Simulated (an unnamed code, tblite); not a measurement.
Removing and adding an electron: Au(CO)Cl (AuCClO). Total charge 0; singlet. Geometry: PBE-D4/def2-TZVP. The unnamed code, gas phase; energy differences of separate SCF runs; the oxidised species was run as a doublet alone; the reduced species was run as a doublet alone.

Cartesian coordinates in Å:
```
Au 0.349 -0.542 0.178
C -0.630 0.985 -0.325
O -1.226 1.913 -0.630
Cl 1.507 -2.356 0.777
```

In the def2 sets Au takes a core potential; there is no spin–orbit coupling. The xTB rows come from tblite. Correlated methods freeze 7 core orbitals; core or outer-core shells of Au are correlated, in sets that lack core-valence functions. HOMO above LUMO, or a gap near zero within one spin, warns that the state may not be the lowest or that an electron is smeared out.

```
               level  −HOMO (eV)  vertical IE (eV)  −LUMO (eV)  vertical EA (eV)  HOMO–LUMO gap (eV)  IE − EA (eV)                                                                   remarks
            GFN1-xTB       11.95             15.11        9.13              5.77                2.83          9.34                                                                         –
            GFN2-xTB       10.89             14.44        9.31              5.27                1.58          9.17                                                                         –
       HF/def2-TZVPP           –              9.27           –                 –                   –             –                                  test for broken spin undecided (singlet)
    PBE-D4/def2-TZVP        7.10             10.50        3.31                 –                3.80             –                                gap within one spin near zero (+1 doublet)
   PBE-D4/def2-TZVPD        7.16                 –        3.36              0.42                3.80             –  HOMO above zero (-1 doublet), gap within one spin near zero (-1 doublet)
 r2SCAN-D4/def2-TZVP        7.37             10.57        3.16                 –                4.20             –                                                                         –
r2SCAN-D4/def2-TZVPD        7.42                 –        3.21              0.46                4.21             –                                              HOMO above zero (-1 doublet)
   PBE0-D4/def2-TZVP        8.27             10.53        2.43                 –                5.84             –                                                                         –
  PBE0-D4/def2-TZVPD        8.33                 –        2.48              0.50                5.84             –                                              HOMO above zero (-1 doublet)
      MP2/def2-TZVPP           –             10.62           –                 –                   –             –                                  test for broken spin undecided (singlet)
     CCSD/def2-TZVPP           –             10.28           –                 –                   –             –                                  test for broken spin undecided (singlet)
  CCSD(T)/def2-TZVPP           –             10.37           –                 –                   –             –                                  test for broken spin undecided (singlet)
```

   A HOMO above zero means that the electron is unbound at that level or that self-interaction error raises the level; the energy of removing that electron tells which. Raw xTB energy differences between charge states are shifted by several eV; the methods need an empirical correction for them.

Time and hardware: inputs of 4 atoms, on Intel Xeon Platinum 8581C. For example: PBE-D4/def2-TZVPD single point in the unnamed code (2 runs), 0.9 to 6.5 s each on 4 threads; PBE-D4/def2-TZVP single point in the unnamed code (2 runs), 0.8 to 8.5 s each on 4 threads; PBE0-D4/def2-TZVPD single point in the unnamed code (2 runs), 1.3 to 11 s each on 4 threads; r2SCAN-D4/def2-TZVPD single point in the unnamed code (2 runs), 1.6 to 28 s each on 4 threads; CCSD(T)/def2-TZVPP single point in the unnamed code (2 runs), 21 s to 2.2 min each on 4 threads. The times give a sense of scale, and aren't a controlled comparison. The hosts were shared, and the unnamed code was a development build.
